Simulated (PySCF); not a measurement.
## Correlation energy of Ac⁺ (actinium, charge +1)

[Rn] 6d1 7s1, high-spin 3D determinant (an excited configuration). Calculation: PySCF 2.14, in cc-pVDZ-X2C; scalar relativity by spin-free X2C-1e. Frozen: [Xe] 4f14 5d10; 10 electrons correlated.

MP2 pair energies summed by pair of shells (mhartree):

```
 pair  energy  share (%)
6p-6p  -91.91       54.1
6s-6p  -26.61       15.7
6p-6d  -21.03       12.4
6p-7s  -19.38       11.4
6s-6s   -4.55        2.7
6d-7s   -3.50        2.1
6s-6d   -1.89        1.1
6s-7s   -0.94        0.6
```

Total MP2 correlation energy: -169.80 mhartree.

Same-spin part -47.96 and opposite-spin part -121.85 mhartree; SCS-MP2 scales them by 1/3 and 6/5 to -162.20 mhartree.
